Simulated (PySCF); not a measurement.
N-methylvaleramide, C₆H₁₃NO.
Z-matrix (Å and degrees, PBE0-D3(BJ)/def2-SVP geometry), rows numbered from 1:
```
C 
C   1  1.5201
C   2  1.5215  1  113.09
C   3  1.5173  2  113.36  1   179.58
C   4  1.5194  3  112.94  2  -174.46
O   5  1.2158  4  122.68  3    14.06
N   5  1.3624  4  114.49  3  -166.93
C   7  1.4371  5  122.58  4  -177.58
H   1  1.1019  2  111.20  3    60.48
H   1  1.1018  2  111.10  3   -58.88
H   1  1.1006  2  111.78  3  -179.20
H   2  1.1050  1  109.59  3   122.09
H   2  1.1051  1  109.61  3  -122.48
H   3  1.1035  2  109.86  1   -57.91
H   3  1.1019  2  110.42  1    57.66
H   4  1.1045  3  110.96  2    62.27
H   4  1.1058  3  110.06  2   -54.38
H   7  1.0106  5  118.29  4     0.94
H   8  1.1029  7  111.97  5   116.93
H   8  1.0980  7  107.16  5    -2.08
H   8  1.1024  7  111.82  5  -121.08
```

All values: B3LYP/def2-SVPD (PySCF, non-relativistic), on one gas-phase PBE0-D3(BJ)/def2-SVP geometry that isn't relaxed in the solvent. The solvent is an IEF-PCM continuum (van der Waals radii × 1.2). Specific hydrogen bonds and non-electrostatic terms are outside this model.

Gas phase at B3LYP/def2-SVPD: HOMO -7.07 eV, LUMO 0.17 eV, dipole 3.61 D.

What does the continuum do to the energy, the frontier levels and the dipole at B3LYP/def2-SVPD in benzene and chloroform?

| solvent | ε | E(solvent) − E(gas) (kcal/mol) | polarisation term (kcal/mol) | distortion of the solute (kcal/mol) | HOMO (eV) | LUMO (eV) | dipole (D) |
| --- | --- | --- | --- | --- | --- | --- | --- |
| benzene | 2.271 | -3.33 | -3.70 | 0.37 | -7.11 | 0.34 | 4.24 |
| chloroform | 4.711 | -5.43 | -6.46 | 1.03 | -7.10 | 0.38 | 4.69 |

The first energy column is the sum of the next two and covers electrostatics alone. The atom shares or the degeneracy of the HOMO differ from the gas phase in benzene and chloroform, so that column needn't follow one orbital. The atom shares or the degeneracy of the LUMO differ from the gas phase in chloroform, so that column needn't follow one orbital. From benzene to chloroform the lowering changes by a factor 1.63, Onsager's factor (ε − 1)/(2ε + 1) by 1.55 and ε itself by 2.1.

Which radius a makes the point-dipole formula ΔE = −[(ε − 1)/(2ε + 1)]·μ²/a³ give the value in chloroform, with the gas-phase dipole?

μ = 1.422 au and |ΔE| = 0.00865 Eh give a = 2.31 Å; the farthest nucleus lies 4.61 Å from the centroid of the nuclei, so such a sphere wouldn't even hold the nuclei. The formula assumes a rigid point dipole at the centre of a sphere.

How does the static polarisability (B3LYP/def2-SVPD, frozen core, with the continuum's full static response) change?

```
    medium  isotropic (au)  principal values (au)  ⟨r²⟩ of the electrons (bohr²)
       gas            88.1      69.7, 82.7, 111.9                         1714.4
   benzene            99.1      79.6, 95.6, 122.0                         1713.9
chloroform           106.8     87.5, 105.1, 127.7                         1713.6
```

The isotropic value in chloroform is 1.21 times the gas-phase one; no cavity-field correction is applied. ⟨r²⟩ is taken about the centre of nuclear charge.

Run times: 3 timed runs behind this (TDDFT B3LYP/def2-SVPD; inputs of 21 atoms) took 64 to 86 s of wall time each, on one thread (processor not recorded).
